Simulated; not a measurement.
The numbers below are computed, except where a source is named.
Pu+, configuration [Rn] 5f6 7s1 (the NIST ground configuration).

Code: a radial shooting solver on a logarithmic mesh with Libxc functionals. Model: non-relativistic Kohn-Sham, BLYP, spin-unpolarised, spherical densities, point nucleus; relativity is left out, which matters for an element this heavy.

Energy parts (eV):
part                       energy
total                  -735079.92
kinetic                 734958.52
electron-nucleus      -1743540.52
Hartree                 285797.18
exchange-correlation    -12295.10

Orbitals (lengths in bohr, moments of r in powers of bohr; <r^-3> diverges for s and p1/2; r(max) is where P^2 peaks):
| orbital | occ. | eigenvalue (eV) | <1/r> | <r> | r(max) | <r^-3> |
|---|---|---|---|---|---|---|
| 1s | 2 | -105057.0 | 93.44 | 0.01608 | 0.01068 | - |
| 2s | 2 | -18300.16 | 22.18 | 0.06726 | 0.05775 | - |
| 2p | 6 | -17719.19 | 22.23 | 0.05670 | 0.04468 | 30100 |
| 3s | 2 | -4643.414 | 8.748 | 0.1672 | 0.1559 | - |
| 3p | 6 | -4357.811 | 8.715 | 0.1585 | 0.1460 | 6844 |
| 3d | 10 | -3823.987 | 8.669 | 0.1372 | 0.1137 | 1248 |
| 4s | 2 | -1183.992 | 3.977 | 0.3555 | 0.3391 | - |
| 4p | 6 | -1051.186 | 3.902 | 0.3545 | 0.3356 | 1783 |
| 4d | 10 | -803.2505 | 3.755 | 0.3499 | 0.3227 | 299.4 |
| 4f | 14 | -458.9423 | 3.526 | 0.3350 | 0.2727 | 77.91 |
| 5s | 2 | -259.2973 | 1.857 | 0.7303 | 0.6938 | - |
| 5p | 6 | -207.2665 | 1.768 | 0.7603 | 0.7140 | 432.0 |
| 5d | 10 | -116.0940 | 1.566 | 0.8429 | 0.7645 | 60.44 |
| 5f | 6 | -13.5975 | 1.065 | 1.252 | 0.9401 | 7.746 |
| 6s | 2 | -40.3840 | 0.7773 | 1.657 | 1.499 | - |
| 6p | 6 | -26.3336 | 0.6810 | 1.878 | 1.650 | 63.81 |
| 6d | 0 | -7.7508 | 0.4337 | 2.938 | 2.290 | 3.900 |
| 7s | 1 | -7.5465 | 0.2849 | 4.344 | 3.850 | - |
| 7p | 0 | -5.0877 | 0.2324 | 5.309 | 4.691 | 6.476 |

The highest occupied level is 7s at -7.546 eV. The configuration is held as typed, so some empty levels lie below it. The electron density at the nucleus is 6e+05 e/bohr^3. The density falls to 0.001 e/bohr^3 at r = 4.72 bohr. Virial ratio -V/T = 2.00017.

Cost: the run behind this took 0.15 s (wall time) on one thread (processor not recorded).
